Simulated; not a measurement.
Reactions of CH4BFOSi (`O=CB[SiH2]F`).

Isolated molecules relaxed with PBE0-D4/def2-TZVP; ΔE leaves out vibrations. CCSD(T)/CBS is the MP2 limit (def2-TZVPP, def2-QZVPP) plus CCSD(T) − MP2 in def2-TZVPP, frozen cores. This one scheme is used for every species. Functionals use def2-TZVPP. def2 core potentials past Kr. For Sn outer-core shells are correlated without core-valence functions, which leaves a few kJ/mol of doubt a bond. Each species was taken in one conformer, which may not be the lowest. Close contacts that the SMILES don't draw, and that count in the energies: B···O 1.95 Å in `O=CB[SiH2]F`.

| reaction | PBE-D4 (eV) | HF/CBS(def2) (eV) | PBE0-D4 (eV) | CCSD/CBS(def2) (eV) | CCSD(T)/CBS(def2) (eV) |
| --- | --- | --- | --- | --- | --- |
| `O=CB[SiH2]F` + `[SiH3]OP` → `O=CBO[SiH3]` + `F[SiH2]P` | -1.87 | -2.11 | -1.98 | -2.06 | -2.03 |
| `O=CB[SiH2]F` + CH₄ → `CBC=O` + `F[SiH3]` | 0.02 | -0.56 | -0.10 | -0.26 | -0.18 |
| `O=CB[SiH2]F` + `C[SiH3]` → `F[SiH2]BC[SiH3]` + `C=O` | -0.04 | -0.37 | -0.16 | -0.25 | -0.20 |
| `O=CB[SiH2]F` + H₂ → `BC=O` + `F[SiH3]` | -0.14 | -0.74 | -0.24 | -0.40 | -0.33 |
| `O=CB[SiH2]F` + `BC[SiH3]` → `BC([SiH3])[SiH2]F` + `BC=O` | -0.23 | -0.43 | -0.30 | -0.40 | -0.39 |
| `O=CB[SiH2]F` + `CB(C)C[SiH3]` → `F[SiH2]BC[SiH3]` + `CB(C)C=O` | 0.08 | -0.29 | 0.00 | -0.07 | -0.01 |
| `O=CB[SiH2]F` + `C=CS[SiH3]` → `F[SiH2]B[SiH3]` + `C=CSC=O` | 0.39 | 0.39 | 0.41 | 0.49 | 0.51 |
| `O=CB[SiH2]F` → `FB1OC[SiH2]1` | -1.61 | -1.55 | -1.75 | -1.67 | -1.64 |
| `O=CB[SiH2]F` → `BC=O` + `F[SiH]` | 2.06 | 1.70 | 2.14 | 1.92 | 1.97 |
| `O=CB[SiH2]F` + `[SnH4]` → `F[SiH2][BH][SnH3]` + `C=O` | 0.21 | -0.20 | 0.09 | -0.10 | -0.03 |

Largest T1 diagnostic: 0.021, for `BC=O`.

Wall-clock times of runs on species here (2 to 16 atoms): PBE-D4/def2-TZVPP single point (23 runs), 0.1 to 8.5 s each; PBE0-D4/def2-TZVP vibrational analysis (22 runs), 0.15 s to 5.1 min each. They ran on 2 to 4 threads of various AMD EPYC, Arm Neoverse and Intel Xeon processors (where recorded). Some hosts were shared, and the program was a development build.
